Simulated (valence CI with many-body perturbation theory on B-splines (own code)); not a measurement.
Sg23+: electric-dipole lines

Calculated by configuration interaction combined with many-body perturbation theory (CI+MBPT): five valence electrons over a frozen Dirac-Fock core [Xe] 4f14 5d10, a basis of 7 s, 7 p, 7 d, 7 f, 4 g, 2 h functions for each j, with the one-electron correlation potential Σ1, the two-electron term Σ2, the three-electron term Σ3, Breit, model QED; selected CI, second order for the rest (own B-spline code, finite nucleus).

No measured levels were compared; by estimate terms of the open shell hold to a few per cent of their energy, and close levels can change places; configurations with another count of f electrons can be misplaced by thousands of cm⁻¹. Core correlation moves these levels by up to 14000 cm⁻¹, and in measured spectra 5 to 20 % of such shifts remained as error; rates that hang on mixing are uncertain with them. Among the levels kept, up to 380 cm⁻¹ of a level comes from second order outside the variational space, and about a tenth of that is noise between levels of different J, which matters for small intervals. The start configuration was taken from a lighter ion of the sequence.

Lines 1 to 50 of 145 in falling wavelength, among levels below 18.000 eV, chosen from the strongest by gf and those to the six lowest levels. Wavelengths and rates use the calculated energies, so an error of 2000 cm⁻¹ moves a line at 11580 Å by 23 % and its rate by three times that or more. Electric multipoles are in the length gauge, E1 and E2 with the static RPA response of the core. Weak lines are less certain than strong ones. Lines between different terms over intervals too small for the method are left out, as are lines whose strength nearly cancels. The highest levels of a list are the least certain.

Levels are named by their leading jj configuration (3d3/2^4 stands for four electrons in 3d with j = 3/2), which in mixed levels can hold well under half, so a name can repeat and another be missing. Letters in brackets count levels of one name in rising energy.

| λ vac (Å) | Upper | Lower | A (s⁻¹) | S (a.u.) |
| --- | --- | --- | --- | --- |
| 11580 | (5f5/2^4 6s) J=5/2 | (5f5/2 5f7/2^2 6s^2) J=3/2 [a] | 8.55e+00 | 3.93e-05 |
| 9649 | (5f5/2 5f7/2^2 6s^2) J=3/2 [b] | (5f5/2^4 6s) J=5/2 | 1.73e+01 | 3.06e-05 |
| 7749 | (5f5/2^3 5f7/2 6s) J=1/2 | (5f5/2 5f7/2^2 6s^2) J=1/2 | 1.57e+02 | 7.21e-05 |
| 7696 | (5f5/2^3 5f7/2 6s) J=7/2 [b] | (5f5/2 5f7/2^2 6s^2) J=5/2 [b] | 7.82e+01 | 1.41e-04 |
| 7356 | (5f5/2^3 5f7/2 6s) J=9/2 [a] | (5f5/2^2 5f7/2 6s^2) J=7/2 [c] | 3.75e+01 | 7.36e-05 |
| 7030 | (5f5/2^3 5f7/2 6s) J=5/2 [a] | (5f5/2 5f7/2^2 6s^2) J=3/2 [b] | 2.07e+01 | 2.13e-05 |
| 6963 | (5f5/2^4 6s) J=9/2 | (5f5/2^2 5f7/2 6s^2) J=9/2 [b] | 3.51e+01 | 5.85e-05 |
| 6667 | (5f5/2^3 5f7/2 6s) J=5/2 [b] | (5f5/2 5f7/2^2 6s^2) J=5/2 [b] | 7.68e+01 | 6.74e-05 |
| 6426 | (5f5/2 5f7/2^2 6s^2) J=5/2 [b] | (5f5/2^4 6s) J=5/2 | 3.79e+01 | 2.98e-05 |
| 5565 | (5f5/2^3 5f7/2 6s) J=3/2 | (5f5/2 5f7/2^2 6s^2) J=1/2 | 3.26e+02 | 1.11e-04 |
| 5134 | (5f5/2^4 6s) J=9/2 | (5f5/2^2 5f7/2 6s^2) J=11/2 [b] | 3.74e+01 | 2.50e-05 |
| 4930 | (5f5/2^3 5f7/2 6s) J=15/2 | (5f5/2 5f7/2^2 6s^2) J=13/2 [b] | 2.42e+02 | 2.29e-04 |
| 4879 | (5f5/2^3 5f7/2 6s) J=7/2 [a] | (5f5/2^2 5f7/2 6s^2) J=7/2 [c] | 1.58e+02 | 7.23e-05 |
| 4583 | (5f5/2^3 5f7/2 6s) J=7/2 [a] | (5f5/2 5f7/2^2 6s^2) J=5/2 [a] | 3.54e+02 | 1.35e-04 |
| 4361 | (5f5/2^3 5f7/2 6s) J=11/2 [a] | (5f5/2 5f7/2^2 6s^2) J=9/2 [a] | 1.54e+02 | 7.57e-05 |
| 4319 | (5f5/2^3 5f7/2 6s) J=3/2 | (5f5/2 5f7/2^2 6s^2) J=5/2 [a] | 1.95e+02 | 3.10e-05 |
| 4284 | (5f5/2^4 6s) J=1/2 | (5f5/2 5f7/2^2 6s^2) J=3/2 [b] | 1.71e+02 | 1.33e-05 |
| 4055 | (5f5/2^3 5f7/2 6s) J=5/2 [a] | (5f5/2^2 5f7/2 6s^2) J=7/2 [c] | 5.76e+01 | 1.14e-05 |
| 3976 | (5f5/2^3 5f7/2 6s) J=9/2 [b] | (5f5/2 5f7/2^2 6s^2) J=11/2 [b] | 8.78e+01 | 2.72e-05 |
| 3946 | (5f5/2^4 6s) J=7/2 | (5f5/2^2 5f7/2 6s^2) J=7/2 [a] | 6.34e+02 | 1.54e-04 |
| 3848 | (5f5/2^3 5f7/2 6s) J=5/2 [a] | (5f5/2 5f7/2^2 6s^2) J=5/2 [a] | 1.44e+02 | 2.43e-05 |
| 3620 | (5f5/2^4 6s) J=7/2 | (5f5/2^2 5f7/2 6s^2) J=5/2 [a] | 7.60e+01 | 1.42e-05 |
| 3599 | (5f5/2^3 5f7/2 6s) J=7/2 [b] | (5f5/2 5f7/2^2 6s^2) J=9/2 [b] | 6.22e+01 | 1.15e-05 |
| 3584 | (5f5/2^3 5f7/2 6s) J=11/2 [b] | (5f5/2 5f7/2^2 6s^2) J=11/2 [b] | 2.17e+02 | 5.93e-05 |
| 3535 | (5f5/2^3 5f7/2 6s) J=9/2 [a] | (5f5/2 5f7/2^2 6s^2) J=9/2 [a] | 1.67e+02 | 3.64e-05 |
| 3504 | (5f5/2^4 6s) J=9/2 | (5f5/2^2 5f7/2 6s^2) J=7/2 [b] | 8.18e+01 | 1.74e-05 |
| 3495 | (5f5/2^3 5f7/2 6s) J=9/2 [b] | (5f5/2 5f7/2^2 6s^2) J=9/2 [b] | 2.75e+02 | 5.79e-05 |
| 3493 | (5f5/2^3 5f7/2 6s) J=7/2 [b] | (5f5/2^2 5f7/2 6s^2) J=7/2 [c] | 1.14e+03 | 1.91e-04 |
| 3395 | (5f5/2^3 5f7/2 6s) J=9/2 [b] | (5f5/2^2 5f7/2 6s^2) J=7/2 [c] | 5.48e+02 | 1.06e-04 |
| 3343 | (5f5/2^4 6s) J=1/2 | (5f5/2 5f7/2^2 6s^2) J=1/2 | 8.29e+02 | 3.06e-05 |
| 3339 | (5f5/2^3 5f7/2 6s) J=7/2 [b] | (5f5/2 5f7/2^2 6s^2) J=5/2 [a] | 8.64e+02 | 1.27e-04 |
| 3188 | (5f5/2^3 5f7/2 6s) J=11/2 [b] | (5f5/2 5f7/2^2 6s^2) J=9/2 [b] | 5.61e+01 | 1.08e-05 |
| 3184 | (5f5/2^3 5f7/2 6s) J=13/2 | (5f5/2 5f7/2^2 6s^2) J=11/2 [a] | 1.97e+03 | 4.40e-04 |
| 3164 | (5f5/2^4 6s) J=3/2 | (5f5/2^2 5f7/2 6s^2) J=3/2 [b] | 1.59e+03 | 9.92e-05 |
| 3160 | (5f5/2^4 6s) J=3/2 | (5f5/2^2 5f7/2 6s^2) J=1/2 | 2.61e+03 | 1.62e-04 |
| 3129 | (5f5/2^3 5f7/2 6s) J=5/2 [b] | (5f5/2 5f7/2^2 6s^2) J=5/2 [a] | 2.15e+02 | 1.95e-05 |
| 3061 | (5f5/2^3 5f7/2 6s) J=7/2 [a] | (5f5/2 5f7/2^2 6s^2) J=7/2 [a] | 3.24e+02 | 3.68e-05 |
| 3010 | (5f5/2^3 5f7/2 6s) J=5/2 [a] | (5f5/2 5f7/2^2 6s^2) J=3/2 [a] | 2.77e+02 | 2.24e-05 |
| 2904 | (5f5/2^4 6s) J=7/2 | (5f5/2^2 5f7/2 6s^2) J=9/2 [a] | 3.57e+02 | 3.45e-05 |
| 2842 | (5f5/2^3 5f7/2 6s) J=7/2 [a] | (5f5/2 5f7/2^2 6s^2) J=9/2 [a] | 1.42e+02 | 1.29e-05 |
| 2825 | (5f5/2^4 6s) J=5/2 | (5f5/2^2 5f7/2 6s^2) J=5/2 [b] | 4.54e+03 | 3.03e-04 |
| 2819 | (5f5/2^4 6s) J=5/2 | (5f5/2^2 5f7/2 6s^2) J=3/2 [b] | 1.56e+04 | 1.04e-03 |
| 2716 | (5f5/2^4 6s) J=9/2 | (5f5/2^2 5f7/2 6s^2) J=7/2 [a] | 5.57e+03 | 5.51e-04 |
| 2715 | (5f5/2^3 5f7/2 6s) J=5/2 [a] | (5f5/2 5f7/2^2 6s^2) J=7/2 [a] | 5.49e+02 | 3.26e-05 |
| 2656 | (5f5/2^3 5f7/2 6s) J=11/2 [a] | (5f5/2^2 5f7/2 6s^2) J=9/2 [b] | 8.12e+01 | 9.01e-06 |
| 2551 | (5f5/2^3 5f7/2 6s) J=5/2 [b] | (5f5/2 5f7/2^2 6s^2) J=3/2 [a] | 5.83e+02 | 2.86e-05 |
| 2466 | (5f5/2^3 5f7/2 6s) J=15/2 | (5f5/2 5f7/2^2 6s^2) J=15/2 | 7.86e+01 | 9.31e-06 |
| 2402 | (5f5/2^3 5f7/2 6s) J=9/2 [b] | (5f5/2 5f7/2^2 6s^2) J=7/2 [a] | 5.94e+03 | 4.07e-04 |
| 2369 | (5f5/2^3 5f7/2 6s) J=11/2 [b] | (5f5/2 5f7/2^2 6s^2) J=11/2 [a] | 5.31e+03 | 4.18e-04 |
| 2338 | (5f5/2^3 5f7/2 6s) J=11/2 [a] | (5f5/2^2 5f7/2 6s^2) J=11/2 [b] | 1.12e+03 | 8.45e-05 |

Run time: the run behind this took 27 min of wall time on one thread of Arm Neoverse V1. The host was shared with other jobs.
